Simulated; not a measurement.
The numbers below are computed, except where a source is named.
Q: All-electron atom: Ra61+ in [Ar] 3d9 (the NIST ground configuration). Code: a radial shooting solver on a logarithmic mesh with Libxc functionals. Model: scalar-relativistic Kohn-Sham, SCAN, spin-polarised, spherical densities, finite nucleus; open shells are filled with parallel spins first (spin-orbit coupling, left out, can overturn this in heavy ions); meta-GGA in the generalised Kohn-Sham scheme; Fermi nuclear charge, rms radius 5.7211 fm. Some entries of the table are withheld. Estimate them.

orbital  occ.  eigenvalue (hartree)  <1/r> (bohr^-1)  r(max) (bohr)
1s up       1             -3974.022            113.5       0.008782
1s down     1             -3974.013            113.5       0.008782
2s up       1             -845.4841            26.83        0.05155
2s down     1             -845.3160            26.83        0.05154
2p up       3                   (1)            22.90        0.04354
2p down     3                   (2)            22.90        0.04354
3s up       1             -306.6468            10.18         0.1438
3s down     1             -306.3449            10.17         0.1439
3p up       3             -274.9468            9.077         0.1448
3p down     3             -274.6559            9.072         0.1449
3d up       5                   (3)            8.459            (4)
3d down     4                   (5)            8.456            (6)

A: 
(1) 2p up eigenvalue (hartree): -734.8549
(2) 2p down eigenvalue (hartree): -734.6970
(3) 3d up eigenvalue (hartree): -247.3079
(4) 3d up r(max) (bohr): 0.1175
(5) 3d down eigenvalue (hartree): -246.9775
(6) 3d down r(max) (bohr): 0.1175

Timing: the calculation behind this took 0.12 s of wall time on one thread (processor not recorded).
